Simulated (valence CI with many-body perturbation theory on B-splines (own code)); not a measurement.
# Rg XCVII: key properties

Computed by relativistic CI+MBPT: five valence electrons over a frozen Dirac-Fock core [Ne], radial functions for each j: 9 s, 9 p, 8 d, 6 f, 3 g, 1 h, with the one-electron correlation potential Σ1 (screened to all orders), the two-electron term Σ2, the three-electron term Σ3, Breit, model QED; selected single and double excitations, second order for the rest (own B-spline code, finite nucleus).

The last digits are not significant, and no measured levels were compared; by estimate large intervals hold to a few tenths of a per cent, small ones and those within an open d or f shell to about a per cent. Among the levels kept, up to 620 cm⁻¹ of a level comes from second order outside the variational space, and about a tenth of that is noise between levels of different J, which matters for small intervals. The start configuration was taken from a lighter ion of the sequence.

Levels are named by their leading jj configuration (3d3/2^4 stands for four electrons in 3d with j = 3/2), which in mixed levels can hold well under half, so a name can repeat and another be missing.

Rates and lifetimes use the calculated energies. Strong lines usually hold to 10 to 20 %, long lifetimes can be off by a factor of two.

Q: What is the ground level?

A: (3s^2 3p1/2^2 3p3/2) J=3/2, composition 50 % 3s2.3p3 2P° + 28 % 3s2.3p3 2D° + 23 % 3s2.3p3 4S°, g = 1.304.

Q: How well does LS coupling describe the low levels?

A: Among the lowest 20 levels the leading LS term, summed over configurations, holds 48 % on average. For single configurations the figures are 45 % in LS and 89 % in jj coupling. Terms mix most in the J = 7/2 level at 3551.2 eV, where the leading one holds 29 %.

Q: Among levels below 4306.4 eV, which E1 lines absorb most strongly from the ground level?

A: to (3s^2 3p1/2 3p3/2 3d3/2) J=3/2 at 0.3753 nm, f = 0.800; to (3s^2 3p1/2 3p3/2 3d3/2) J=5/2 at 0.3793 nm, f = 0.543; to (3s^2 3p1/2 3p3/2 3d3/2) J=1/2 at 0.3762 nm, f = 0.268.

Q: Where does the other parity begin?

A: At (3s^2 3p1/2^2 3d3/2) J=3/2, 391.3 eV.

Q: What is the ionisation energy?

A: 15790 eV.

Time and hardware: the calculation behind this took 3.8 min of wall time on one thread of Intel Xeon Platinum 8259CL (Skylake/Cascade Lake). The host was shared, so the time is rough.
